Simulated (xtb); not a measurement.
xtb input (GFN2-xTB) for AgCl in a triplet state (two unpaired electrons). The ground state of AgCl is a closed-shell singlet, so the frequency, dipole and energies below are not those of the ground state:

```bash
xtb mol.xyz --gfn 2 --ohess tight --chrg 0 --uhf 2
```
mol.xyz:
```
2

Ag    -0.63867785    -0.61205077    -0.60146585
Cl     0.64468033     0.56746959     0.63229621
```

Output:

```
-----------------------------------------------------------
     |                   =====================                   |
     |                           x T B                           |
     |                   =====================                   |
     |                         S. Grimme                         |
     |          Mulliken Center for Theoretical Chemistry        |
     |                    University of Bonn                     |
      -----------------------------------------------------------

   xtb is free software: you can redistribute it and/or modify it under
   the terms of the GNU Lesser General Public License as published by
   the Free Software Foundation, either version 3 of the License, or
   (at your option) any later version.

   xtb is distributed in the hope that it will be useful,
   but WITHOUT ANY WARRANTY; without even the implied warranty of
   MERCHANTABILITY or FITNESS FOR A PARTICULAR PURPOSE.  See the
   GNU Lesser General Public License for more details.

   Cite this work as:
   * C. Bannwarth, E. Caldeweyher, S. Ehlert, A. Hansen, P. Pracht,
     J. Seibert, S. Spicher, S. Grimme, WIREs Comput. Mol. Sci., 2020, 11,
     e01493. DOI: 10.1002/wcms.1493

   for GFN2-xTB:
   * C. Bannwarth, S. Ehlert and S. Grimme., J. Chem. Theory Comput., 2019,
     15, 1652-1671. DOI: 10.1021/acs.jctc.8b01176
   for GFN1-xTB:
   * S. Grimme, C. Bannwarth, P. Shushkov, J. Chem. Theory Comput., 2017,
     13, 1989-2009. DOI: 10.1021/acs.jctc.7b00118
   for GFN0-xTB:
   * P. Pracht, E. Caldeweyher, S. Ehlert, S. Grimme, ChemRxiv, 2019, preprint.
     DOI: 10.26434/chemrxiv.8326202.v1
   for GFN-FF:
   * S. Spicher and S. Grimme, Angew. Chem. Int. Ed., 2020, 59, 15665-15673.
     DOI: 10.1002/anie.202004239

   for ALPB and GBSA implicit solvation:
   * S. Ehlert, M. Stahn, S. Spicher, S. Grimme, J. Chem. Theory Comput.,
     2021, 17, 4250-4261. DOI: 10.1021/acs.jctc.1c00471

   for ddCOSMO and CPCM-X implicit solvation:
   * M. Stahn, S. Ehlert, S. Grimme, J. Phys. Chem. A,
     2023, XX, XXXX-XXXX. DOI: 10.1021/acs.jpca.3c04382

   for DFT-D4:
   * E. Caldeweyher, C. Bannwarth and S. Grimme, J. Chem. Phys., 2017,
     147, 034112. DOI: 10.1063/1.4993215
   * E. Caldeweyher, S. Ehlert, A. Hansen, H. Neugebauer, S. Spicher,
     C. Bannwarth and S. Grimme, J. Chem. Phys., 2019, 150, 154122.
     DOI: 10.1063/1.5090222
   * E. Caldeweyher, J.-M. Mewes, S. Ehlert and S. Grimme, Phys. Chem. Chem. Phys.
     2020, 22, 8499-8512. DOI: 10.1039/D0CP00502A

   for sTDA-xTB:
   * S. Grimme and C. Bannwarth, J. Chem. Phys., 2016, 145, 054103.
     DOI: 10.1063/1.4959605

   in the mass-spec context:
   * V. Asgeirsson, C. Bauer and S. Grimme, Chem. Sci., 2017, 8, 4879.
[...]

 ---------------------------------------------------------------------------
     #   Z sym  total        # sym  WBO       # sym  WBO       # sym  WBO
Molecule has the following symmetry elements: (Cinf) (sigma)
It seems to be the Cinfv point group
 ---------------------------------------------------------------------------
     1  47 Ag   0.747 --     2 Cl   0.747
     2  17 Cl   0.747 --     1 Ag   0.747
 ---------------------------------------------------------------------------

Topologies differ in total number of bonds
Writing topology from bond orders to xtbtopo.mol

molecular dipole:
                 x           y           z       tot (Debye)
 q only:       -0.531      -0.488      -0.510
   full:       -0.042      -0.038      -0.040       0.177
molecular quadrupole (traceless):
                xx          xy          yy          xz          yz          zz
 q only:       -0.012       0.029       0.059      -0.028       0.011      -0.047
  q+dip:       -0.102      -1.206       0.108      -1.266      -1.161      -0.005
   full:       -0.174      -2.062       0.180      -2.161      -1.983      -0.006

           -------------------------------------------------
          |                Geometry Summary                 |
           -------------------------------------------------

      molecular mass/u    :      143.3210872
   center of mass at/Å    :       -0.3737979      -0.3685983      -0.3468174
  moments of inertia/u·Å² :       -0.4470874E-14   0.1643539E+03   0.1643539E+03
rotational constants/cm⁻¹ :       -0.3770545E+16   0.1025691E+00   0.1025691E+00

           -------------------------------------------------
          |               Frequency Printout                |
           -------------------------------------------------
 vibrational frequencies (cm⁻¹)
eigval :        0.00     0.00     0.00     0.00     0.00   166.43
 reduced masses (amu)
   1: 89.95   2: 89.95   3: 89.95   4: 53.37   5: 53.37   6: 53.37
 IR intensities (km·mol⁻¹)
   1:  0.00   2:  0.00   3:  0.00   4:  0.01   5:  0.01   6: 22.30
 Raman intensities (Ä⁴*amu⁻¹)
   1:  0.00   2:  0.00   3:  0.00   4:  0.00   5:  0.00   6:  0.00
 output can be read by thermo (or use thermo option).
 writing <g98.out> molden fake output.
 recommended (thermochemical) frequency scaling factor: 1.0
           -------------------------------------------------
          |             Thermodynamic Functions             |
           -------------------------------------------------

cin symmetry found (for desy threshold:  0.10E+00) used in thermo

          ...................................................
          :                      SETUP                      :
          :.................................................:
          :  # frequencies                           1      :
          :  # imaginary freq.                       0      :
          :  linear?                              true      :
          :  only rotor calc.                    false      :
          :  symmetry                              cin      :
          :  rotational number                       1      :
          :  scaling factor                  1.0000000      :
          :  rotor cutoff                   50.0000000 cm⁻¹ :
          :  imag. cutoff                  -20.0000000 cm⁻¹ :
          :.................................................:

    mode    ω/cm⁻¹     T·S(HO)/kcal·mol⁻¹    T·S(FR)/kcal·mol⁻¹   T·S(vib)
   ------------------------------------------------------------------------
       1    166.43    -0.73804 ( 99.19%)    -0.70003 (  0.81%)    -0.73773
   ------------------------------------------------------------------------

   temp. (K)  partition function   enthalpy   heat capacity  entropy
                                   cal/mol     cal/K/mol   cal/K/mol   J/K/mol
 298.15  VIB   1.81                  386.079      1.877      2.474
         ROT  0.202E+04              592.502      1.987     17.112
         INT  0.366E+04              978.581      3.864     19.587
         TR   0.166E+28             1481.254      4.968     40.772
         TOT                        2459.8349     8.8320    60.3591   252.5425

       T/K    H(0)-H(T)+PV         H(T)/Eh          T*S/Eh         G(T)/Eh
   ------------------------------------------------------------------------
Note: The following floating-point exceptions are signalling: IEEE_UNDERFLOW_FLAG IEEE_DENORMAL
normal termination of xtb
    298.15    0.392000E-02    0.429916E-02    0.286786E-01   -0.243794E-01
   ------------------------------------------------------------------------

         :::::::::::::::::::::::::::::::::::::::::::::::::::::
         ::                  THERMODYNAMIC                  ::
         :::::::::::::::::::::::::::::::::::::::::::::::::::::
         :: total free energy          -8.368577216933 Eh   ::
         ::.................................................::
         :: total energy               -8.344197820743 Eh   ::
         :: zero point energy           0.000379161851 Eh   ::
         :: G(RRHO) w/o ZPVE           -0.024758558041 Eh   ::
         :: G(RRHO) contrib.           -0.024379396190 Eh   ::
         :::::::::::::::::::::::::::::::::::::::::::::::::::::

optimized geometry written to: xtbopt.xyz

           -------------------------------------------------
          | TOTAL ENERGY               -8.344197820743 Eh   |
          | TOTAL ENTHALPY             -8.339898662472 Eh   |
          | TOTAL FREE ENERGY          -8.368577216933 Eh   |
          | GRADIENT NORM               0.000000464488 Eh/α |
          | HOMO-LUMO GAP               4.606586085640 eV   |
           -------------------------------------------------

------------------------------------------------------------------------
------------------------------------------------------------------------
 total:
 SCF:
 ANC optimizer:
 analytical hessian:
```
